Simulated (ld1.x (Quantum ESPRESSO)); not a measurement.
## Pseudopotential generation for uranium: RRKJ, PBEsol, scalar-relativistic.

```
Element                 : U
Generator               : ld1.x (Quantum ESPRESSO) 7.5
Type                    : norm-conserving RRKJ (Kleinman–Bylander form)
Functional              : PBEsol
Relativity              : scalar-relativistic
Frozen core             : [Rn]
Valence charge          : 6
Reference configuration : 5f3 6d1 7s2 7p0
Partial waves           : 7s (bound): rc 3.25 bohr; 7p (bound, empty): rc 3.85 bohr; 6d (bound): rc 2.35 bohr; 5f (bound): rc 1.60 bohr
Local potential         : all-electron potential smoothed inside 2.55 bohr (lloc = -1)
Core correction         : a·sin(br)/r model core inside 1.25 bohr
```

Question: Does the generator finish with these settings?

Answer: No. ld1.x (Quantum ESPRESSO) 7.5 stopped with "compute_chi: n is too large": the Bessel-function wave could not be built (negative determinant in compute_phi), and the routine for χ then failed on it.

The run behind this lasted 0.19 s of wall time on one thread (processor not recorded).
